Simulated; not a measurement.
Reactions of `O[SiH](Cl)N[SiH](O)Cl`.

Calculated with an electronic-structure code (gas phase, PBE0-D4/def2-TZVP geometries, no zero-point term in ΔE). CCSD(T)/CBS adds triple-zeta CCSD(T) − MP2 to the extrapolated MP2 energy (def2 sets, frozen cores). This one scheme is used for every species. Functionals use def2-TZVPP. For Ge outer-core shells are correlated without core-valence functions, which leaves a few kJ/mol of doubt a bond. Scalar relativity is left out up to krypton. Each species was taken in one conformer, which may not be the lowest.

| reaction | MP2/CBS(def2) (kJ/mol) | PBE0-D4 (kJ/mol) | ωB97X-V (kJ/mol) | CCSD(T)/CBS(def2) (kJ/mol) |
| --- | --- | --- | --- | --- |
| `O[Si@@H](Cl)N[Si@@H](O)Cl` + CH₄ → `C[SiH](O)Cl` + `N[SiH](O)Cl` | 79 | 74 | 76 | 77 |
| `O[Si@@H](Cl)N[Si@@H](O)Cl` + `C[SiH](O)O` → `C[Si@@H](O)O[Si@H](O)Cl` + `N[SiH](O)Cl` | -58 | -56 | -60 | -59 |
| `O[Si@@H](Cl)N[Si@@H](O)Cl` + `N[SiH](O)O` → `O[SiH](O)N[SiH](O)Cl` + `N[SiH](O)Cl` | -6 | -8 | -7 | -7 |
| `O[Si@@H](Cl)N[Si@@H](O)Cl` + `[NH2][GeH2][OH]` → `[OH][GeH2][NH][SiH](O)Cl` + `N[SiH](O)Cl` | -19 | -17 | -18 | -18 |
| `O[Si@@H](Cl)N[Si@@H](O)Cl` + H₂O → `O[SiH](O)N[SiH](O)Cl` + HCl | -2 | -4 | -9 | -7 |
| `O[Si@@H](Cl)N[Si@@H](O)Cl` + H₂ → `O[SiH2]N[SiH](O)Cl` + HCl | 109 | 100 | 98 | 99 |
| `O[Si@@H](Cl)N[Si@@H](O)Cl` + `C[SiH](O)F` → `O[Si@H](Cl)C[Si@@H](O)F` + `N[SiH](O)Cl` | 57 | 53 | 55 | 57 |

Largest T1 diagnostic: 0.011, for `[OH][GeH2][NH][SiH](O)Cl`.

Wall times of runs on species here (2 to 14 atoms): PBE0-D4/def2-TZVPP single point (16 runs), 0.05 to 9.5 s each on 2 threads, plus one NVIDIA H100 GPU for 6 of the runs; PBE0-D4/def2-TZVP vibrational analysis (10 runs), 0.15 s to 2.5 min each on 2 threads. They ran on AMD EPYC 7R13 or Arm Neoverse V1 (where recorded). Some hosts and some GPUs were shared with other jobs. The program was a development build.
